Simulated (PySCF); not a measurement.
Someone meant to run LC-WPBE/6-31G, TDA in PySCF on H$_{5}$AlN$_{2}$, singlet, geometry from GFN2-xTB (such geometries of metal compounds can be far from the true shape).

Here is a job for PySCF.
```python
from pyscf import gto, scf, dft, tdscf

mol = gto.Mole()
mol.atom = '''
    Al   -0.24033062   -0.22120328   -0.29511260
    H    -1.07351771   -0.98807901   -1.31821987
    N    -0.00115737    1.51720609   -0.58477429
    H    -0.36851457    2.02385258   -1.38077627
    H     0.50837862    2.17184642   -0.00396319
    N     0.40486914   -1.14562478    1.08050983
    H     0.98342581   -0.79877113    1.83581583
    H     0.24854351   -2.13427544    1.23345849
'''
mol.basis = '6-31g'
mol.verbose = 4
mol.build()

mf = dft.RKS(mol)
mf.xc = 'lc_wpbe'
mf.kernel()
td = mf.TDA()
td.nstates = 5
td.max_cycle = 1
td.kernel()
td.analyze()
```

It wrote (shortened):

```
eigh lindep = 1e-12
eigh level_shift = 0
eigh max_cycle = 1

TD-SCF states [0, 1, 2, 3, 4] not converged.
Excitation energies (eV)
[6.85403224 7.36341704 8.23707969 8.71240621 8.76729009]

** Singlet excitation energies and oscillator strengths **
Excited State   1:      6.85403 eV    180.89 nm  f=0.0000
      16 -> 18       -0.70710
Excited State   2:      7.36342 eV    168.38 nm  f=0.2333
      15 -> 18        0.54381
      16 -> 19        0.45192
Excited State   3:      8.23708 eV    150.52 nm  f=0.3646
      16 -> 17        0.70659
Excited State   4:      8.71241 eV    142.31 nm  f=0.1121
      15 -> 17        0.70710
Excited State   5:      8.76729 eV    141.42 nm  f=0.0195
      15 -> 18       -0.45144
      16 -> 19        0.54361

** Transition electric dipole moments (AU) **
state          X           Y           Z        Dip. S.      Osc.
  1        -0.0069     -0.0063     -0.0084      0.0002      0.0000
  2         0.9427     -0.2365     -0.5905      1.2933      0.2333
  3         0.1631     -1.1280      0.7127      1.8069      0.3646
  4        -0.3957     -0.3642     -0.4858      0.5252      0.1121
  5        -0.2509      0.1220      0.1129      0.0906      0.0195

** Transition velocity dipole moments (imaginary part, AU) **
state          X           Y           Z        Dip. S.      Osc.
  1        -0.0022     -0.0021     -0.0027      0.0000      0.0000
  2         0.3355     -0.0831     -0.2109      0.1639      0.4039
  3         0.0258     -0.1682      0.1051      0.0400      0.0881
  4        -0.0624     -0.0574     -0.0766      0.0130      0.0272
  5         0.0080      0.0082     -0.0127      0.0003      0.0006

** Transition magnetic dipole moments (imaginary part, AU) **
state          X           Y           Z
  1        -0.4912     -0.4521     -0.6032
  2        -0.0003     -0.1139      0.0856
  3         0.1517     -0.0368     -0.0960
  4        -0.0003     -0.0003     -0.0004
  5         0.0082     -0.1470      0.1035
```

Task: Diagnose this run.

Result: td.max_cycle is too small. The run doesn't converge: `TD-SCF states [0, 1, 2, 3, 4] not converged.`. Mend: leave the default.
```diff
 td.nstates = 5
-td.max_cycle = 1
 td.kernel()
```
The mended run converges the five excitation energies to 6.54, 7.22, 7.46, 8.10 and 8.45 eV. The ground-state SCF energy, -354.78533 Eh, is the same in both runs.
